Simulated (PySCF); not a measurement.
IK, triplet, at the geometry of the source list (a higher spin typed on purpose: for a closed-shell molecule this is an excited state) (all electrons, no relativity).

Input for PySCF:
```python
from pyscf import gto, scf

mol = gto.M(
    atom='''
K    -1.058900   -0.752200   -0.902200
I     1.058900    0.752200    0.902200
''',
    basis='3-21g',
    charge=0,
    spin=2,
    verbose=3,
)

mf = scf.UHF(mol)
mf.kernel()
```

### Question
What dipole moment does HF/3-21G (PySCF) give?

### Answer
3.86 D

### Question
What is the nuclear repulsion energy at this geometry?

### Answer
168.4769 Eh

The dipole moment belongs to the state on which the SCF converged, which isn't shown to be the lowest triplet. The nuclear repulsion depends only on the nuclear charges and the geometry.
